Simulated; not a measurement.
Geometry (Å), basis def2-TZVPD:
```xyz
8

C     -2.41258    -0.01889    -0.05731
C     -0.93801     0.30083    -0.04676
C     -0.05227    -0.70089     0.05440
Cl     1.73554     0.08710     0.03539
H     -2.90761     0.31745    -0.98010
H     -2.95042     0.45692     0.77578
H     -2.55400    -1.09977     0.02509
H     -0.67504     1.35831    -0.12435
```

Output of a run of the program:

```
WARN dft: RAYON_NUM_THREADS=4 ignored (pool sized by the plan → 4); use --threads N
Functional definition: r2SCANh
integrals: 0.10 GiB planned
1006 factors; their error is unknown
mean field: 0.96 GiB planned
mean field evaluation 1: about -15691.4865 eV, gradient 4.4e1 eV
mean field evaluation 2: about -15683.7651 eV, gradient 6.7e1 eV
mean field evaluation 4: about -15696.2396 eV, gradient 3.6e0 eV
mean field evaluation 8: about -15696.2620 eV, gradient 4.9e-1 eV
mean field evaluation 16: about -15696.2624 eV, gradient 3.2e-5 eV
mean field -15696.26237160 eV, -576.8270028475 hartree, gradient 3.2e-5 eV, S^2 0.000000; 0 other end points of the search recorded, 0 dependent functions left out
the calculation of the forces begins
reference -15696.26238753 eV, -576.8270034330 hartree; 20, 20 occupied and 173, 173 virtual orbitals, 1006 factors
Total energy: -15696.26238753 eV, -576.8270034330 hartree
Atom 0 at    -2.412580    -0.018890    -0.057312 Å, force     0.079917    -0.003575     0.002232 eV/Å
Atom 1 at    -0.938011     0.300833    -0.046761 Å, force    -0.077711    -0.020922    -0.000233 eV/Å
Atom 2 at    -0.052269    -0.700892     0.054398 Å, force     0.150047     0.098437    -0.004161 eV/Å
Atom 3 at     1.735543     0.087104     0.035389 Å, force    -0.244820    -0.083824     0.000690 eV/Å
Atom 4 at    -2.907613     0.317454    -0.980096 Å, force     0.038339    -0.009399     0.034840 eV/Å
Atom 5 at    -2.950417     0.456923     0.775784 Å, force     0.039945    -0.014630    -0.031023 eV/Å
Atom 6 at    -2.553997    -1.099766     0.025094 Å, force     0.007477     0.024036    -0.001727 eV/Å
Atom 7 at    -0.675040     1.358308    -0.124346 Å, force     0.006805     0.009877    -0.000619 eV/Å
Dipole moment:    -0.523546     0.445518    -0.048150 e Å
```

Write an input that produces this run.

Several could match; the one computed here: 
Input:
```yaml
crystal:
  periodic: [false, false, false]
  atoms:
    - {symbol: C, position_ang: [-2.41258030, -0.01888964, -0.05731211]}
    - {symbol: C, position_ang: [-0.93801091, 0.30083308, -0.04676144]}
    - {symbol: C, position_ang: [-0.05226916, -0.70089223, 0.05439762]}
    - {symbol: Cl, position_ang: [1.73554293, 0.08710432, 0.03538939]}
    - {symbol: H, position_ang: [-2.90761299, 0.31745366, -0.98009618]}
    - {symbol: H, position_ang: [-2.95041684, 0.45692304, 0.77578377]}
    - {symbol: H, position_ang: [-2.55399749, -1.09976569, 0.02509439]}
    - {symbol: H, position_ang: [-0.67504020, 1.35830825, -0.12434605]}
basis:
  gaussian:
    orbitals: def2-TZVPD
hamiltonian:
  xc: {name: r2SCANh}
total_charge: -1
output: {forces: true}
```
